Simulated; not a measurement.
Consider the redistribution: `C[CH2][SbH][SH]` + `CO[SiH2]OC` → `[CH3][SbH][SH]` + `CCO[SiH2]OC`.

Gas-phase electronic energies from the program, PBE0-D4/def2-TZVP geometries. CCSD(T)/CBS adds triple-zeta CCSD(T) − MP2 to the extrapolated MP2 energy (def2 sets, frozen cores). Functionals use def2-TZVPP. B3LYP here is the variant with VWN-RPA as its local correlation; programs differ in this. def2 core potentials past Kr. For Sb outer-core shells are correlated without core-valence functions, which leaves a few kJ/mol of doubt a bond. One conformer a species, not always the lowest.

`C[CH2][SbH][SH]`:

Cartesian coordinates in Å:
```
C -0.351 0.983 -1.405
C -0.124 0.633 0.055
Sb 0.908 -1.260 0.281
S 0.267 -1.647 2.591
H 0.588 1.045 -1.962
H -0.849 1.952 -1.506
H -0.981 0.241 -1.903
H -1.061 0.557 0.607
H 0.495 1.380 0.557
H -0.427 -2.141 -0.334
H 1.535 -1.742 3.020
```

`CO[SiH2]OC`:

Z-matrix (Å, degrees):
```
C
O 1 1.410
H 1 1.095 2 111.2
H 1 1.096 2 111.6 3 121.2
H 1 1.091 2 108.4 3 -119.3
Si 2 1.636 1 123.5 3 -75.6
O 6 1.636 2 113.5 1 66.6
H 6 1.482 2 110.4 1 -50.3
H 6 1.483 2 104.4 1 -173.1
C 7 1.410 6 123.5 2 66.6
H 10 1.095 7 111.2 6 -75.6
H 10 1.091 7 108.4 6 165.1
H 10 1.096 7 111.7 6 45.6
```

`[CH3][SbH][SH]`:

Z-matrix (Å, degrees):
```
C
Sb 1 2.155
H 1 1.089 2 110.7
H 1 1.090 2 108.5 3 120.4
H 1 1.092 2 108.9 3 -120.6
S 2 2.429 1 97.3 3 -49.3
H 2 1.715 1 93.2 3 46.7
H 6 1.343 2 96.2 1 49.8
```

`CCO[SiH2]OC`:

Cartesian coordinates in Å:
```
C -0.757 -0.517 2.588
C -0.450 0.288 1.350
O -0.593 -0.533 0.205
Si -0.786 0.050 -1.311
O 0.531 0.833 -1.886
C 1.759 0.195 -2.153
H -0.085 -1.374 2.662
H -0.634 0.098 3.482
H -1.784 -0.888 2.560
H 0.574 0.678 1.393
H -1.124 1.152 1.281
H -1.862 1.069 -1.341
H -1.073 -1.149 -2.136
H 2.299 -0.028 -1.227
H 2.370 0.865 -2.760
H 1.616 -0.741 -2.706
```

```json
{"level": "PBE-D4", "ΔE (kJ/mol)": "-16.6", "difference from CCSD(T)/CBS": "-0.6"}
{"level": "r2SCAN-D4", "ΔE (kJ/mol)": "-19.0", "difference from CCSD(T)/CBS": "-3.0"}
{"level": "PBE0-D4", "ΔE (kJ/mol)": "-17.4", "difference from CCSD(T)/CBS": "-1.4"}
{"level": "B3LYP-D4", "ΔE (kJ/mol)": "-17.5", "difference from CCSD(T)/CBS": "-1.5"}
{"level": "ωB97M-V", "ΔE (kJ/mol)": "-19.6", "difference from CCSD(T)/CBS": "-3.6"}
{"level": "B2PLYP", "ΔE (kJ/mol)": "-18.0", "difference from CCSD(T)/CBS": "-2.0"}
{"level": "r2SCAN", "ΔE (kJ/mol)": "-19.0", "difference from CCSD(T)/CBS": "-3.0"}
{"level": "B3LYP", "ΔE (kJ/mol)": "-19.2", "difference from CCSD(T)/CBS": "-3.2"}
{"level": "MP2/def2-TZVPP", "ΔE (kJ/mol)": "-14.4", "difference from CCSD(T)/CBS": "1.6"}
{"level": "CCSD/def2-TZVPP", "ΔE (kJ/mol)": "-17.5", "difference from CCSD(T)/CBS": "-1.5"}
{"level": "CCSD(T)/def2-TZVPP", "ΔE (kJ/mol)": "-16.8", "difference from CCSD(T)/CBS": "-0.8"}
{"level": "HF/def2-QZVPP", "ΔE (kJ/mol)": "-22.2", "difference from CCSD(T)/CBS": "-6.2"}
{"level": "MP2/def2-QZVPP", "ΔE (kJ/mol)": "-13.9", "difference from CCSD(T)/CBS": "2.1"}
{"level": "SCS-MP2/def2-QZVPP", "ΔE (kJ/mol)": "-14.9", "difference from CCSD(T)/CBS": "1.1"}
{"level": "HF/CBS(def2)", "ΔE (kJ/mol)": "-22.2", "difference from CCSD(T)/CBS": "-6.2"}
{"level": "CCSD/CBS(def2)", "ΔE (kJ/mol)": "-16.8", "difference from CCSD(T)/CBS": "-0.8"}
{"level": "CCSD(T)/CBS", "ΔE (kJ/mol)": "-16.0", "difference from CCSD(T)/CBS": "0"}
```

Largest T1 diagnostic among the species: 0.012.

In def2-TZVPP, CCSD(T) changes the Hartree–Fock value by +5.6 kJ/mol (the triples alone add +0.8 kJ/mol) and MP2 changes it by +8.0 kJ/mol.

CCSD(T)/CBS has its own doubt, a few kJ/mol and more with outer-core shells, so smaller differences from it don't rank the levels.

Wall-clock times of runs on species here (8 to 16 atoms): PBE-D4/def2-TZVPP single point (4 runs), 2.7 to 3.5 s each on 2 to 4 threads, plus one NVIDIA H100 GPU for one of the runs; r2SCAN-D4/def2-TZVPP single point (4 runs), 3.1 to 7 s each on 2 to 4 threads, plus one NVIDIA H100 GPU for one of the runs; B97M-V/def2-TZVPP single point (3 runs), 5.5 to 12 s each on 2 to 4 threads, plus one NVIDIA H100 GPU for one of the runs; wB97M-V/def2-TZVPP single point (4 runs), 9 to 15 s each on 2 to 4 threads, plus one NVIDIA H100 GPU for one of the runs; PBE0-D4/def2-TZVP relaxation (4 runs), 25 to 53 s each on 2 to 4 threads, plus one NVIDIA H100 GPU for one of the runs; PBE0-D4/def2-TZVP vibrational analysis (3 runs), 77 s to 3.4 min each on 2 to 4 threads, plus one NVIDIA H100 GPU for one of the runs. They ran on Arm Neoverse V1 or Intel Xeon Platinum 8259CL (where recorded). Some hosts and some GPUs were shared with other jobs. The program was a development build.
